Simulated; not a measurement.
```yaml
crystal:
  periodic: [false, false, false]
  atoms:
    - {symbol: Ge, position_ang: [-1.200555, -1.554661, -0.000982]}
    - {symbol: O, position_ang: [-0.499065, -0.926980, 2.041368]}
    - {symbol: C, position_ang: [0.661949, -1.014294, 1.554100]}
    - {symbol: C, position_ang: [1.900830, -0.764615, 2.366437]}
    - {symbol: O, position_ang: [0.787926, -1.325261, 0.297977]}
    - {symbol: H, position_ang: [1.644690, -0.636860, 3.432827]}
    - {symbol: H, position_ang: [2.399195, 0.152708, 1.990939]}
    - {symbol: H, position_ang: [2.615555, -1.600119, 2.231083]}
    - {symbol: O, position_ang: [-0.769359, -0.715093, -2.043825]}
    - {symbol: C, position_ang: [-1.148434, 0.385020, -1.555383]}
    - {symbol: C, position_ang: [-1.218582, 1.648448, -2.365334]}
    - {symbol: O, position_ang: [-1.482621, 0.426480, -0.299362]}
    - {symbol: H, position_ang: [-1.038310, 1.433476, -3.433297]}
    - {symbol: H, position_ang: [-0.449609, 2.356978, -1.994220]}
    - {symbol: H, position_ang: [-2.203610, 2.134763, -2.222319]}
basis:
  gaussian: {orbitals: def2-TZVPD}
total_charge: -1
magnetization: {spin_polarized: true, initial_magnetization: 1}
hamiltonian: {xc: pbe0, dispersion: d4}
scf: {omitted_lower_state_checks: [starts]}
output: {orbitals: {seedname: orbitals}}
```

```sh
$ dft run in.yaml --threads 4 --pin off --events-out ev --progress --plain --max-ram 4787MiB
```

(1) Does this run fit into the memory that it is given?

Results:

(1) No. It has 416 basis functions, and the program plans for 6 GiB where 5 GiB are given.

Time and hardware: the PBE0-D4/def2-TZVPD single point behind this (15 atoms in its input) lasted 18 s of wall time on 4 threads of Arm Neoverse V1. The host was shared, so the time is rough. The program was a development build.
